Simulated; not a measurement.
`[OH][Sn-]1[O]C=CC=[O+]1`. Charge 0, multiplicity 1. Sn takes the def2 core potential.

```tsv
atom	x (Å)	y (Å)	z (Å)
O1	-2.3782	-0.0713	-0.5257
Sn2	-1.5608	1.4542	0.4569
O3	-0.3910	0.0361	1.6060
C4	0.5775	-0.6548	1.1847
C5	1.2675	-0.5117	-0.0136
C6	1.0146	0.4849	-0.9492
O7	0.1234	1.3776	-0.9058
H8	-3.3225	0.0068	-0.6765
H9	0.9165	-1.4484	1.8629
H10	2.0806	-1.1960	-0.2126
H11	1.6724	0.5225	-1.8271
```

List the harmonic frequencies (cm⁻¹, unscaled) at PBE0-D4/def2-TZVP. (An estimate is asked.)

The program gave: 73, 105, 188, 189, 232, 250, 315, 382, 416, 520, 582, 737, 801, 930, 1010, 1027, 1052, 1162, 1374, 1417, 1506, 1558, 1693, 3056, 3056, 3232, 3901.

Is this a minimum?

Yes, all 27 modes are real.

Give the ideal-gas thermochemistry at 298.15 K and 1 bar (rigid rotor, harmonic oscillator; point group Cs, symmetry number 1).

Zero-point energy 184.0 kJ/mol; H(298) − E = 208.2 kJ/mol; entropy 382.4 J/(mol·K), of which translation 175.3, rotation 119.9, vibration 87.1; G(298) − E = 94.2 kJ/mol. Modes under 100 cm⁻¹ are hindered rotations or soft bends, so the harmonic entropy is rough.

Wall-clock times of runs on this molecule (11 atoms): PBE0-D4/def2-TZVP relaxation, 39 s; PBE0-D4/def2-TZVP vibrational analysis, 2.8 min. They ran on 4 threads of Intel Xeon 6975P-C. The hosts were shared, so the times are rough. The program was a development build.
